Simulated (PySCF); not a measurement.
HSSi, charge +1, multiplicity 1. Atoms are numbered in the order given.

```xyz
3

Si     0.0007     1.1317     0.0000
S     -0.0808    -0.9310     0.0000
H      1.2822    -0.9475     0.0000
```
Charge +1, spin multiplicity 1.

The structure is a stationary point at B3LYP-D3(BJ)/def2-TZVP. The isomer is the one that the SMILES or the coordinates give; other isomers of the formula were not compared.

All values below come from M06-2X/def2-TZVPD (PySCF).

Mulliken values depend strongly on the basis, most of all with diffuse functions as here. ESP charges are fitted to the potential on shells at 1.4 to 2.0 van der Waals radii. Atomic charges (e):

```csv
atom,ESP fit,Mulliken,IAO,meta-Löwdin
Si1,0.71,0.81,0.88,0.83
S2,0.10,-0.10,-0.04,0.00
H3,0.19,0.29,0.17,0.17
```
